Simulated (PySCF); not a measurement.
Match the calculated data to a structure.

All candidates are C5H8O2.

| technique | computed result |
| --- | --- |
| NMR, other nuclei | isotropic shieldings of nuclei other than C and H, by class: -316 (2 O) ppm [GIAO B97-2/pcSseg-2] |
| Couplings | largest of the computed one-bond spin–spin couplings (means over like bonds): 13C–1H +141.6 (×2), 13C–1H +135.8 (×6), 13C–13C +45.1 (×2), 13C–13C +34.7 (×2), 17O–13C +33.8 (×2) Hz [B3LYP/pcJ-1, spin–dipole term left out] |
| UV, strongest line | among the 10 lowest singlet transitions: S5 at 7.57 eV (164 nm, f = 0.097) [TDDFT wB97X-D/def2-SVPD] |
| Rotational structure | rotational constants A, B, C: 4.119, 2.005, 1.575 GHz [PBE0-D3(BJ)/def2-SVP] |
| UV, first state | lowest singlet excitation: 4.30 eV (289 nm, f = 0.006) [TDDFT wB97X-D/def2-SVPD] |
| Polarisability | 65.9 au [wB97X-D/def2-SVPD] |
| Dipole | 1.66 D [wB97X-D/def2-SVPD] |
| Valence photoelectron | vertical ionisation energy: 9.70 eV [ΔSCF wB97X-D/def2-SVPD] |
| 1H NMR | chemical shifts (computed TMS as zero) by class: 3.57 (2 H), 2.18 (6 H) ppm [GIAO B97-2/pcSseg-2] |
| 13C NMR | chemical shifts (computed TMS as zero) by class: 206.5 (2 C), 64.1 (1 C), 30.6 (2 C) ppm [GIAO B97-2/pcSseg-2] |

Gas-phase values; electronic properties from PySCF, density fitting. Levels stand in brackets. One conformer (not necessarily the lowest) at the PBE0-D3(BJ)/def2-SVP geometry, without solvent, vibrations or thermal averaging. NMR classes are plain means over equivalent atoms (diastereotopic ones count apart unless rotation or inversion swaps them), as if these changed places fast.

Problem. Which candidate is it?
A. `CC(=O)CC(C)=O`
B. `COC(=O)C1CC1`
C. `CC[C@H]1OCC1=O`

Solution. A. It is `CC(=O)CC(C)=O`. Numbering: `[CH3:1][C:2](=[O:3])[CH2:4][C:5]([CH3:6])=[O:7]`. Its formula, C5H8O2, gives 2 degrees of unsaturation: 0 rings and 2 π bonds in the structure found. 5 carbons fall into 3 classes; from least to most shielded: ketone carbonyl carbon [C2/C5] (206.5 ppm, 2 C), sp3 carbon next to a carbonyl [C4] (64.1 ppm), methyl carbon next to a carbonyl [C1/C6] (30.6 ppm, 2 C). Hydrogen classes from least to most shielded: 2 H on an sp3 carbon next to a carbonyl, C4 (3.57 ppm), 6 H on 2 like atoms (methyl carbon next to a carbonyl), C1/C6 (2.18 ppm, a mean of values up to 1.2 ppm apart in this geometry). The other shieldings belong to: -316 ppm, ketone oxygen [O3/O7]. The couplings run between: +141.6 Hz, sp3 carbon next to a carbonyl [C4] and its hydrogen (with 1 like pair); +135.8 Hz, methyl carbon next to a carbonyl [C1] and its hydrogen (with 5 like pairs); +45.1 Hz, methyl carbon next to a carbonyl [C1] and ketone carbonyl carbon [C2] (with 1 like pair); +34.7 Hz, ketone carbonyl carbon [C2] and sp3 carbon next to a carbonyl [C4] (with 1 like pair); +33.8 Hz, ketone oxygen [O3] and ketone carbonyl carbon [C2] (with 1 like pair). The first electron is taken from the HOMO, whose largest Löwdin shares are 0.31 on a ketone oxygen, 0.30 on a ketone oxygen and 0.13 on the sp3 carbon next to a carbonyl. By its constants the optimised geometry is an asymmetric top.

The others, at the same levels:
- `COC(=O)C1CC1` fails: it has 4 carbon classes against 3; its computed 13C shifts are 181.6 (1 C), 53.6 (1 C), 14.4 (1 C), 11.2 (2 C) ppm, 1H shifts are 3.54 (3 H), 1.55 (1 H), 1.05 (2 H), 0.75 (2 H) ppm and lowest singlet excitation is 6.09 eV (204 nm, f = 0.000) (against 4.30 eV).
- `CC[C@H]1OCC1=O` fails: its computed vertical ionisation energy is 9.85 eV (against 9.70 eV), strongest line among the 10 lowest singlet transitions is S10 at 8.58 eV (144 nm, f = 0.038) (against S5 at 7.57 eV) and static isotropic polarisability is 64.4 au (against 65.9 au).

Each candidate is one conformer, not necessarily the lowest. Dipoles, sizes and rotational constants follow the conformer. The torsions of the flexible species, by atom-mapped SMILES:
- `[CH3:1][C:2](=[O:3])[CH2:4][C:5]([CH3:6])=[O:7]`: C1–C2–C4–C5 88°, C2–C4–C5–C6 89°
- `[CH3:1][O:2][C:3](=[O:4])[CH:5]1[CH2:6][CH2:7]1`: C1–O2–C3–O4 0°, O2–C3–C5–C6 -146°
- `[CH3:1][CH2:2][C@H:3]1[O:4][CH2:5][C:6]1=[O:7]`: C1–C2–C3–O4 -178°

Wall time of the runs with 15 atoms in the input: PBE0-D3(BJ)/def2-SVP geometry optimisation, 24 s; B3LYP/pcJ-1 indirect spin-spin coupling, 31 s; B97-2/pcSseg-2 NMR shielding (2 runs), 45 to 65 s each; TDDFT wB97X-D/def2-SVPD (3 runs), 77 s to 4.1 min each. They ran on one thread (processor not recorded). The times give a sense of scale, and aren't a controlled comparison.
